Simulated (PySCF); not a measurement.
PySCF job for Ga2(mu-H)2(F)4 (F₄Ga₂H₂), SMILES [F][GaH][F].[F][GaH][F] (of the two monomers; the molecule is their bridged dimer), neutral, multiplicity 1, PBE-D3(BJ)/def2-SVP. Coordinates come from a PBE-D3(BJ)/def2-SVP optimisation. The isomer is the one that the SMILES or the coordinates give; other isomers of the formula were not compared.

```python
import numpy as np
from pyscf import gto, scf, dft, df
from pyscf.hessian import thermo

mol = gto.M(
    atom='''
    Ga   -0.42453670    1.43224953    0.00000000
    Ga    0.42453670   -1.43224953    0.00000000
    H     1.90716961   -1.87106580    0.00000000
    F     1.02656201    2.42641152    0.00000000
    F     0.00000000    0.00000000    1.25203717
    H    -1.90716961    1.87106580    0.00000000
    F     0.00000000    0.00000000   -1.25203717
    F    -1.02656201   -2.42641152    0.00000000
    ''',
    basis='def2-SVP',
    charge=0,
    spin=0,
    max_memory=1600,
    verbose=3,
)
mf = dft.RKS(mol, xc='pbe').density_fit(auxbasis='def2-universal-jkfit')
mf.disp = 'd3bj'
mf.grids.level = 3
mf.conv_tol = 1e-11
mf.max_cycle = 100
mf.kernel()

# [left out here: the lines that compute and print the analytic Hessian (its translational invariance restored by hand, since the grid's response is missing), thermochemistry and intensities]
```

Output:

```
converged SCF energy = -4248.73138415145

WARN: DFTD3 does not support analytical Hessian, using finite difference


WARN: Mole.unit (angstrom) is changed to Bohr

Mode                                 0                   1                   2
Irrep
Freq [cm^-1]                       48.3010            111.6435            128.8699
Reduced mass [au]                  11.7340             13.2592             23.5972
Force const [Dyne/A]                0.0161              0.0974              0.2309
Char temp [K]                      69.4943            160.6302            185.4151
Normal mode                   x     y     z       x     y     z       x     y     z
       0  Ga                -0.00 -0.02  0.00    0.00  0.00  0.03   -0.03 -0.03  0.00
       1  Ga                -0.00 -0.02 -0.00   -0.00 -0.00  0.03    0.03  0.03  0.00
       2   H                -0.03 -0.13  0.00   -0.00  0.00  0.12    0.02 -0.00  0.00
       3   F                -0.08  0.09 -0.00   -0.00  0.00 -0.15    0.04 -0.13 -0.00
       4   F                 0.09  0.00 -0.00    0.00  0.00  0.04    0.00 -0.00  0.02
       5   H                -0.03 -0.13  0.00    0.00  0.00  0.12   -0.02  0.00  0.00
       6   F                 0.09  0.00  0.00   -0.00 -0.00  0.04    0.00  0.00 -0.02
       7   F                -0.08  0.09  0.00    0.00 -0.00 -0.15   -0.04  0.13 -0.00
Mode                                 3                   4                   5
Irrep
Freq [cm^-1]                      177.5291            233.3843            239.6245
Reduced mass [au]                  20.7013             18.5936             17.6158
Force const [Dyne/A]                0.3844              0.5967              0.5960
Char temp [K]                     255.4249            335.7880            344.7663
Normal mode                   x     y     z       x     y     z       x     y     z
       0  Ga                -0.00  0.00  0.03    0.04 -0.07  0.00   -0.03  0.01 -0.00
       1  Ga                -0.00 -0.00 -0.03   -0.04  0.07 -0.00   -0.03  0.01  0.00
       2   H                -0.00 -0.00 -0.02   -0.02  0.13 -0.00   -0.05 -0.06 -0.00
       3   F                 0.00 -0.00 -0.09   -0.03  0.02 -0.00    0.02 -0.08  0.00
       4   F                -0.11 -0.04  0.00    0.00  0.00  0.06    0.11  0.05 -0.00
       5   H                -0.00  0.00  0.02    0.02 -0.13  0.00   -0.05 -0.06  0.00
       6   F                 0.11  0.04  0.00    0.00  0.00 -0.06    0.11  0.05  0.00
       7   F                 0.00 -0.00  0.09    0.03 -0.02  0.00    0.02 -0.08 -0.00
Mode                                 6                   7                   8
Irrep
Freq [cm^-1]                      322.0518            415.2518            456.0148
Reduced mass [au]                   4.9749              6.0797              8.5272
Force const [Dyne/A]                0.3040              0.6177              1.0448
Char temp [K]                     463.3608            597.4549            656.1038
Normal mode                   x     y     z       x     y     z       x     y     z
       0  Ga                 0.00 -0.00  0.03   -0.00  0.00  0.03   -0.01  0.04 -0.00
       1  Ga                -0.00  0.00 -0.03    0.00 -0.00  0.03   -0.01  0.04  0.00
       2   H                -0.00 -0.00  0.29    0.00 -0.00  0.25   -0.07 -0.18 -0.00
       3   F                -0.00 -0.00  0.00    0.00  0.00  0.00    0.00 -0.00  0.00
       4   F                -0.02  0.13 -0.00    0.00 -0.00 -0.14    0.03 -0.13 -0.00
       5   H                -0.00 -0.00 -0.29   -0.00 -0.00  0.25   -0.07 -0.18  0.00
       6   F                 0.02 -0.13 -0.00   -0.00  0.00 -0.14    0.03 -0.13  0.00
       7   F                 0.00 -0.00 -0.00   -0.00 -0.00  0.00    0.00 -0.00 -0.00
Mode                                 9                  10                  11
Irrep
Freq [cm^-1]                      483.8290            526.9484            528.7349
Reduced mass [au]                  12.0362              1.2952              1.1976
Force const [Dyne/A]                1.6601              0.2119              0.1973
Char temp [K]                     696.1223            758.1615            760.7317
Normal mode                   x     y     z       x     y     z       x     y     z
       0  Ga                -0.01  0.03 -0.00   -0.00  0.00  0.00    0.00 -0.00 -0.03
       1  Ga                 0.01 -0.03 -0.00    0.00 -0.00 -0.00    0.00  0.00 -0.03
       2   H                 0.06  0.13 -0.00    0.00  0.00  0.62   -0.00 -0.00  0.64
       3   F                 0.01  0.00  0.00    0.00 -0.00 -0.02   -0.00  0.00  0.02
       4   F                -0.00  0.00  0.15    0.03 -0.07  0.00   -0.00  0.00  0.04
       5   H                -0.06 -0.13  0.00   -0.00 -0.00 -0.62    0.00  0.00  0.64
       6   F                 0.00 -0.00 -0.15   -0.03  0.07  0.00    0.00 -0.00  0.04
       7   F                -0.01 -0.00 -0.00   -0.00 -0.00  0.02    0.00 -0.00  0.02
Mode                                12                  13                  14
Irrep
Freq [cm^-1]                      543.8489            547.5499            694.7332
Reduced mass [au]                   1.1049              1.1649             18.6889
Force const [Dyne/A]                0.1925              0.2058              5.3146
Char temp [K]                     782.4775            787.8024            999.5664
Normal mode                   x     y     z       x     y     z       x     y     z
       0  Ga                 0.01  0.01 -0.00   -0.01 -0.00 -0.00   -0.03 -0.02 -0.00
       1  Ga                -0.01 -0.01 -0.00   -0.01 -0.00 -0.00   -0.03 -0.02  0.00
       2   H                 0.18  0.65  0.00    0.17  0.63  0.00   -0.05 -0.05 -0.00
       3   F                 0.01 -0.02  0.00   -0.00  0.01  0.00    0.12  0.08  0.00
       4   F                -0.00  0.00 -0.04    0.04 -0.04 -0.00    0.00 -0.01  0.00
       5   H                -0.18 -0.65  0.00    0.17  0.63 -0.00   -0.05 -0.05 -0.00
       6   F                -0.00  0.00  0.04    0.04 -0.04  0.00    0.00 -0.01 -0.00
       7   F                -0.01  0.02  0.00   -0.00  0.01  0.00    0.12  0.08 -0.00
Mode                                15                  16                  17
Irrep
Freq [cm^-1]                      695.4221           2041.0998           2042.0145
Reduced mass [au]                  19.0504              1.0219              1.0219
Force const [Dyne/A]                5.4281              2.5083              2.5106
Char temp [K]                    1000.5575           2936.6881           2938.0042
Normal mode                   x     y     z       x     y     z       x     y     z
       0  Ga                 0.03  0.02  0.00    0.01 -0.00 -0.00    0.01 -0.00 -0.00
       1  Ga                -0.03 -0.02 -0.00    0.01 -0.00  0.00   -0.01  0.00  0.00
       2   H                -0.04 -0.05 -0.00   -0.67  0.19  0.00    0.67 -0.20  0.00
       3   F                -0.12 -0.08 -0.00   -0.00 -0.00  0.00   -0.00 -0.00  0.00
       4   F                -0.00  0.00  0.00    0.00 -0.00  0.00    0.00 -0.00 -0.00
       5   H                 0.04  0.05 -0.00   -0.67  0.19 -0.00   -0.67  0.20 -0.00
       6   F                -0.00  0.00 -0.00    0.00 -0.00 -0.00    0.00 -0.00  0.00
       7   F                 0.12  0.08  0.00   -0.00 -0.00 -0.00    0.00  0.00 -0.00
temperature 298.1500 [K]
pressure 101325.00 [Pa]
Rotational constants [GHz] 3.82703 0.87680 0.85756
Symmetry number 2
Zero-point energy (ZPE) 0.02332 [Eh]   61229.969 [J/mol]
                           tot       elec      trans        rot        vib
Entropy [J/mol/K]       391.049      0.000    175.868    116.005     99.176
Cv [J/mol/K]            122.667      0.000     12.472     12.472     97.724
Cp [J/mol/K]            130.982      0.000     20.786     12.472     97.724
Internal energy [J/mol]                      3718.434   3718.434  77106.538
Internal energy [Eh]   -4248.69918  -4248.73138
Enthalpy [J/mol]                             6197.391   3718.434  77106.538
Enthalpy [Eh]          -4248.69824
Gibbs free energy [J/mol]                  -46237.770 -30868.480  47537.320
Gibbs free energy [Eh] -4248.74265
mode   freq/cm-1   IR/(km/mol)
   1       48.30         5.288
   2      111.64         9.639
   3      128.87         0.000
   4      177.53         0.000
   5      233.38         0.000
   6      239.62        48.590
   7      322.05         0.000
   8      415.25        21.409
   9      456.01       322.920
  10      483.83         0.000
  11      526.95         0.000
  12      528.73       141.644
  13      543.85         0.000
  14      547.55        78.578
  15      694.73        87.292
  16      695.42         0.000
  17     2041.10        92.016
  18     2042.01         0.000
max |gradient| / (hartree/bohr): 0.00025371090715131043
APT charges: [ 1.5321  1.5321 -0.2192 -0.5711 -0.7418 -0.2192 -0.7418 -0.5711]
```

The calculation finished and met its thresholds.

Cost: around 3 core-minutes (rough).
